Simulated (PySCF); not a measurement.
Geometry:
| atom | x (Å) | y (Å) | z (Å) |
| --- | --- | --- | --- |
| Co1 | 0.012 | -0.001 | -0.488 |
| C2 | -0.001 | -0.016 | 1.560 |
| H3 | -1.034 | -0.003 | 1.934 |
| H4 | 0.526 | 0.866 | 1.948 |
| H5 | 0.499 | -0.919 | 1.935 |
| C6 | 0.022 | 0.012 | -2.270 |
| O7 | 0.026 | 0.020 | -3.408 |
| C8 | 1.786 | 0.001 | -0.284 |
| O9 | 2.910 | 0.003 | -0.089 |
| C10 | -0.889 | 1.525 | -0.288 |
| O11 | -1.471 | 2.486 | -0.095 |
| C12 | -0.888 | -1.531 | -0.307 |
| O13 | -1.468 | -2.495 | -0.125 |

Geometry: PBE0-D3(BJ)/def2-SVP; GIAO shifts from PySCF 2.14.0 with density-fitted response routines, gas phase, non-relativistic, averaged over equivalent atoms.

At PBE/pcSseg-1 (pcSseg-2 on Co) (241 basis functions, 11 min wall time on 1 thread of an Intel Xeon, shared host):
```csv
atoms,δ (ppm)
C6/C8/C10/C12,207.2
C2,7.0
H3/H4/H5,1.12
O7/O9/O11/O13,410.8
```

Chemical shifts δ = σref − σ; TMS for 13C (σref 180.03) and 1H (σref 31.20); 17O (σref 334.63) against H2O, all at this level.

Task: What do these become at B3LYP/pcSseg-1 (pcSseg-2 on Co)?

Result: 
| atoms | δ at B3LYP/pcSseg-1 (pcSseg-2 on Co) | change |
| --- | --- | --- |
| C6/C8/C10/C12 | 221.4 | +14.2 |
| C2 | -0.7 | -7.7 |
| H3/H4/H5 | 0.50 | -0.62 |
| O7/O9/O11/O13 | 423.7 | +12.9 |

Chemical shifts δ = σref − σ; TMS for 13C (σref 179.24), 1H (σref 31.38); 17O (σref 334.04) vs H2O, all at this level.

The largest change is at C6/C8/C10/C12 (carbon bonded to Co, O). Cost: 241 basis functions, 2.8 min wall time on 1 thread of an Intel Xeon, shared host.

The averaged O atoms aren't alike in the static structure (σ from -101 to -67 ppm); the average presumes fast exchange among these sites. Unscaled 17O shifts of doubly bonded oxygen tend to come out too high, by tens of ppm or more. Experimental scales use liquid or dissolved standards, which lie at an offset from isolated H2O (liquid H2O: subtract about 36 ppm).
